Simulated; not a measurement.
A geometry optimisation was started from the structure below. TiHCl3, start shape: tetrahedral.

```xyz
5

Ti     0.0000     0.0000     0.1429
H      0.0000     0.0000     2.0648
Cl     2.4856     0.0000    -0.7359
Cl    -1.2428     2.1526    -0.7359
Cl    -1.2428    -2.1526    -0.7359
```
Charge 0, spin multiplicity 1.

Calculation: PBE0/def2-TZVP, restricted as run.

After 8 energy evaluations the energy has fallen by 90.4 kcal/mol and the intended bonds are there, in a shape that is four-coordinate with largest angles of 116° and 116°. The end point (C3v): minimum.

Final geometry:
```xyz
5

Ti     0.0000     0.0000    -0.0550
H      0.0000     0.0000     1.6047
Cl     2.1134     0.0000    -0.5166
Cl    -1.0567     1.8302    -0.5166
Cl    -1.0567    -1.8302    -0.5166
```

Bonds are judged by distance (1.2 times the sum of covalent radii, 1.32 for bridging hydrogen, 1.5 where pieces are held stiffly; atoms across a flat four-ring of two O, N, S or halogen bridges, and doubly bridged s-block atoms, are not joined).
